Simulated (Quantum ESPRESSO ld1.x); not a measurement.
Input file for ld1.x (Quantum ESPRESSO 7.5):

```
 &input
    atom='Cf',
    iswitch=1,
    rel=1,
    dft='REVPBE',
    config='[He] 2s2 2p1 3s0 3p0',
    verbosity='high',
    prefix='ld1',
    max_out_wfc=37,
    file_charge='ld1.rho',
 /
```

Command: `OMP_NUM_THREADS=1 ld1.x < ld1.in > ld1.out`

Output:

```
     Program LD1 v.7.5 starts

     --------------------------- All-electron run ----------------------------

     scalar relativistic calculation

     atomic number is 98.00
     dft =REVPBE   lsd =0 sic =0 latt =0  beta=0.20 tr2=1.0E-14
     Exchange-correlation= REVPBE
                           (   1   4   4   4   0   0   0)
     mesh =2149 r(mesh) =  99.38811 a.u. xmin = -8.00 dx = 0.00800
     1 Ry =  13.60569312 eV, c = 137.03599908

     n l     nl                  e(Ry)          e(Ha)          e(eV)
     1 0     1S 1( 2.00)  -10940.523153017   -5470.261576508-148853.4006250
     2 0     2S 1( 2.00)   -2754.536581448   -1377.268290724 -37477.3794232
     2 1     2P 1( 1.00)   -2396.850408099   -1198.425204049 -32610.8111143
     3 0     3S 1( 0.00)   -1155.632214626    -577.816107313 -15723.1772752
     3 1     3P 1( 0.00)   -1050.701150103    -525.350575052 -14295.5174123

     final scf error:  1.8E-16 reached in  29 iterations

     Etot =  -30515.009916 Ry,  -15257.504958 Ha, -415177.860560 eV

     Ekin =   42153.393403 Ry,   21076.696702 Ha,  573526.134737 eV
     Encl =  -73219.488193 Ry,  -36609.744096 Ha, -996201.886971 eV
     Eh   =     791.179611 Ry,     395.589805 Ha,   10764.546987 eV
     Exc  =    -240.094737 Ry,    -120.047369 Ha,   -3266.655313 eV

     normalization and overlap integrals

     s(1S/1S) =  1.000000  <r> =   0.0123  <r2> =    0.0002  r(max) =   0.0072
     s(1S/2S) = -0.065573
     s(1S/3S) = -0.030939
     s(2S/2S) =  1.000000  <r> =   0.0504  <r2> =    0.0030  r(max) =   0.0427
     s(2S/3S) = -0.021287
     s(2P/2P) =  1.000000  <r> =   0.0474  <r2> =    0.0027  r(max) =   0.0370
     s(2P/3P) = -0.015919
     s(3S/3S) =  1.000000  <r> =   0.1204  <r2> =    0.0166  r(max) =   0.1152
     s(3P/3P) =  1.000000  <r> =   0.1218  <r2> =    0.0172  r(max) =   0.1161

     ------------------------ End of All-electron run ------------------------
```

Run on one thread of a shared host, so times are rough (Intel(R) Xeon(R) Processor @ 2.60GHz): 0.44 s of CPU time, 0.7 s wall, 29 iterations on 2149 mesh points.
